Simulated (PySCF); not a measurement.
Polarisability and C₆ of Rn (radon, neutral)

[Rn], closed-shell 1S. Calculation: PySCF 2.14, in aug-cc-pVTZ-DK3 (9s8p6d3f, 84 functions); the spin-free X2C one-electron Hamiltonian (Gaussian nucleus). Coupled (time-dependent) response in atomic units; α is the mean over directions.

```json
{"method": "PBE0", "mean α (bohr³)": "34.05", "C₆ (like pair)": "414.4", "S(−4)": "192.4"}
```

S(−4) is the Cauchy moment in α(ω) = α(0) + S(−4) ω² + …

Reference α: 35 ± 2 bohr³ (recommended; Schwerdtfeger and Nagle, table of static dipole polarizabilities (2023 update)). Published C₆: 408.0 (Gould and Bucko (2016)).

α(iu) at PBE0:

```csv
u (hartree),α(iu) (bohr³)
0,34.05
0.0500,33.58
0.100,32.26
0.200,28.08
0.300,23.41
0.500,15.90
0.750,10.29
1.00,7.164
1.50,4.097
2.00,2.702
3.00,1.466
5.00,0.6371
```

A single London oscillator, α(iu) = α/(1 + u²/ω²), gives C₆ = (3/4) ω α². Matching the computed C₆ needs ω = 4 × 414.4 / (3 × 34.05²) = 0.477 hartree.

Spin-orbit coupling, which splits the p, d and f shells strongly at this Z, is absent.
